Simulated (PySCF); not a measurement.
Highest orbital energy against ionisation energy along the 6p block

Calculated with PySCF 2.14, no spin-orbit coupling. Each cell gives −ε(HOMO) / ΔSCF in eV; NIST values include spin-orbit coupling, (s) semi-empirical, (t) theoretical.

| species | UHF | LDA | PBE | PBE0 | r2SCAN | NIST (lowest levels) |
| --- | --- | --- | --- | --- | --- | --- |
| Tl²⁺ (aug-cc-pVQZ-PP with ECP60MDF, ECP) | 28.414 / 28.160 | 26.150 / 30.765 | 25.747 / 30.307 | 26.637 / 29.959 | 26.016 / 30.123 | 29.852 |
| Pb²⁺ (aug-cc-pVQZ-PP with ECP60MDF, ECP) | 30.101 / 29.766 | 27.831 / 32.606 | 27.385 / 32.100 | 28.329 / 31.752 | 27.576 / 31.844 | 31.937 |
| Bi²⁺ (aug-cc-pVQZ-PP with ECP60MDF, ECP) | 23.333 / 23.052 | 19.723 / 23.882 | 19.593 / 23.638 | 20.703 / 23.664 | 19.943 / 23.734 | 25.571 |
| Po²⁺ (aug-cc-pVQZ-PP with ECP60MDF, ECP) | 25.957 / 25.603 | 21.940 / 26.360 | 21.820 / 26.116 | 23.045 / 26.182 | 22.233 / 26.272 | 27.3 ± 0.7 (s) |
| At²⁺ (aug-cc-pVQZ-PP with ECP60MDF, ECP) | 28.652 / 28.231 | 24.170 / 28.842 | 24.072 / 28.620 | 25.423 / 28.738 | 24.579 / 28.879 | 26.58 ± 0.05 (s) |
| Rn²⁺ (aug-cc-pVQZ-PP with ECP60MDF, ECP) | 28.156 / 27.526 | 24.401 / 29.038 | 24.177 / 28.667 | 25.440 / 28.673 | 24.460 / 28.603 | 29.4 ± 1 (s) |

Task: How far is −ε(HOMO) from ΔSCF on average for each method, and why?

Result: UHF 0.38 eV; LDA -4.55 eV; PBE -4.44 eV; PBE0 -3.23 eV; r2SCAN -4.11 eV. Hartree-Fock orbital energies lack relaxation and so exceed the ΔSCF value; semilocal functionals have convex E(N) from self-interaction, so their HOMO lies far too high; exact exchange moves hybrids part of the way back.
